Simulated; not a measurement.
Consider the cleavage of the Ge–Si bond: `C[Si](F)(Cl)[GeH3]` + `[OH][GaH][F]` → `[F][GaH][O][GeH3]` + `C[SiH](F)Cl`.

Computed with an electronic-structure code on PBE0-D4/def2-TZVP structures; ΔE is electronic, products minus reactants. CCSD(T)/CBS is the MP2 limit (def2-TZVPP, def2-QZVPP) plus CCSD(T) − MP2 in def2-TZVPP, frozen cores. Functionals use def2-TZVPP. For Ga, Ge outer-core shells are correlated without core-valence functions, which leaves a few kJ/mol of doubt a bond. Scalar relativity is left out up to krypton. One conformer a species, not always the lowest.

```csv
species,CAM-B3LYP energy (Eh)
`C[Si](F)(Cl)[GeH3]`,-2968.57065
`[OH][GaH][F]`,-2101.34815
`[F][GaH][O][GeH3]`,-4179.68670
`C[SiH](F)Cl`,-890.24477
```

Problem. Work out ΔE.

Solution. ΔE = (-4179.68670) + (-890.24477) − (-2968.57065) − (-2101.34815) = -0.01267 Eh = -8.0 kcal/mol. CCSD(T)/CBS gives -6.2 kcal/mol.

Largest T1 diagnostic among the species: 0.015.

From PBE to PBE0 (25 % exact exchange), in def2-TZVPP and without D4, ΔE moves by −1.4 kcal/mol. The D4 term adds +0.9 kcal/mol with B3LYP and +0.5 kcal/mol with PBE0; it sums over pairs of atoms, weighted by their polarisabilities, and B3LYP, whose exchange is more repulsive, gets the larger term. In def2-TZVPP, CCSD(T) changes the Hartree–Fock value by +5.9 kcal/mol (the triples alone add +0.5 kcal/mol) and MP2 changes it by +5.1 kcal/mol.

B3LYP here is the variant with VWN-RPA as its local correlation; programs differ in this.

Wall-clock times of runs on species here (5 to 11 atoms): PBE0-D4/def2-TZVPP single point (4 runs), 0.95 to 5.5 s each; MP2/def2-QZVPP single point (4 runs), 6.5 to 43 s each; CCSD(T)/def2-TZVPP single point (4 runs), 23 s to 4.5 min each; PBE0-D4/def2-TZVP vibrational analysis (4 runs), 39 s to 4.2 min each. They ran on 2 to 4 threads of AMD EPYC 9R45 or Intel Xeon Platinum 8259CL (where recorded). Some hosts were shared, and the program was a development build.
